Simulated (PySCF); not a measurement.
Some computed properties have been withheld. Give your best values.

Compound: C5H8O2.
Cartesian coordinates in Å at the PBE0-D3(BJ)/def2-SVP level; atoms count from 1:
```
atom  x, y, z in Å
C1     3.270    0.331   -0.058
C2     1.997    0.694   -0.222
C3     0.898   -0.241    0.124
O4     1.040   -1.354    0.564
O5    -0.296    0.311   -0.118
C6    -1.432   -0.499    0.168
C7    -2.670    0.289   -0.173
H8     4.095    1.001   -0.306
H9     3.504   -0.663    0.335
H10    1.709    1.674   -0.611
H11   -1.361   -1.433   -0.414
H12   -1.406   -0.791    1.231
H13   -3.569   -0.306    0.039
H14   -2.721    1.215    0.419
H15   -2.680    0.563   -1.239
```

| property | level | value |
| --- | --- | --- |
| point group | PBE0-D3(BJ)/def2-SVP | Cs |
| rotational constants A, B, C | PBE0-D3(BJ)/def2-SVP | ? |
| dipole moment | PBE0/def2-SVPD | ? |
| HOMO energy | PBE0/def2-SVPD | -8.11 eV |
| LUMO energy | PBE0/def2-SVPD | -1.41 eV |
| lowest singlet excitation | TDDFT PBE0/def2-SVPD | 4.87 eV (254 nm, f = 0.000) |
| strongest line among the 10 lowest singlet transitions | TDDFT PBE0/def2-SVPD | ? |
| lowest triplet excitation (Tamm–Dancoff) | TDA PBE0/def2-SVPD | 3.80 eV |
| static isotropic polarisability | PBE0/def2-SVPD | 70.6 au |
| vertical ionisation energy | ΔSCF PBE0/def2-SVPD | 10.22 eV |
| electronic spatial extent ⟨r²⟩ about the centre of nuclear charge | PBE0/def2-SVPD | 994 bohr² |
| 13C chemical shifts (computed TMS as zero) by class | GIAO PBE0/pcSseg-1 | 169.5 (C3), 141.5 (C1), 136.1 (C2), 61.2 (C6), 15.3 (C7) ppm |
| 1H chemical shifts (computed TMS as zero) by class | GIAO PBE0/pcSseg-1 | 6.96 (H9), 6.20 (H10), 6.10 (H8), 3.92 (H11/H12), 1.32 (H13/H14/H15) ppm |
| isotropic shieldings of nuclei other than C and H, by class | GIAO PBE0/pcSseg-1 | ? |
| largest of the computed one-bond spin–spin couplings (means over like bonds) | B3LYP/pcJ-1, spin–dipole term left out | ? |

The electronic properties come from PySCF, for the isolated species, density fitting. NMR classes are plain means over equivalent atoms (diastereotopic ones count apart unless rotation or inversion swaps them), as if these changed places fast; in this geometry the members of some classes differ.

Problem. What are the largest of the computed one-bond spin–spin couplings (means over like bonds)?

Solution. 13C–1H +172.0 (C1–H9), 13C–1H +171.6 (C2–H10), 13C–1H +170.0 (C1–H8), 13C–1H +150.9 (C6–H11 and 1 like it), 13C–1H +133.4 (C7–H13 and 2 like it), 13C–13C +78.5 (C2–C3), 13C–13C +76.2 (C1–C2), 13C–13C +42.8 (C6–C7) Hz.

Problem. Give the dipole moment.

Solution. 1.77 D.

Problem. What is the strongest line among the 10 lowest singlet transitions?

Solution. S3 at 6.46 eV (192 nm, f = 0.274).

Problem. What are the isotropic shieldings of nuclei other than C and H, by class?

Solution. -72 (O4), 113 (O5) ppm.

Problem. What are the rotational constants A, B, C?

Solution. 8.267, 1.366, 1.190 GHz.

The rotational constants make it an asymmetric top with κ = (2B − A − C)/(A − C) = -0.95, nearer the prolate limit (−1). With B = h/(8π²I), that is 505.379 GHz u Å² over I, the principal moments of inertia are 61.1, 370.1 and 424.9 u Å² (most abundant isotopes); the inertial defect Ic − Ia − Ib is -6.3 u Å² (zero for a rigid planar frame, negative otherwise). The largest Löwdin shares of the LUMO are 0.31 on C1, 0.21 on C2, 0.16 on C3 and 0.12 on O4. The principal polarisabilities are 50.1, 64.6 and 97.1 au; their mean is the isotropic value.

One conformer stands for the species.

Wall times with 15 atoms in the input: PBE0/pcSseg-1 NMR shielding, 13 s; PBE0-D3(BJ)/def2-SVP geometry optimisation, 18 s; B3LYP/pcJ-1 indirect spin-spin coupling, 38 s; TDDFT PBE0/def2-SVPD, 3.1 min. They ran on one thread (processor not recorded). This isn't a like-for-like benchmark.
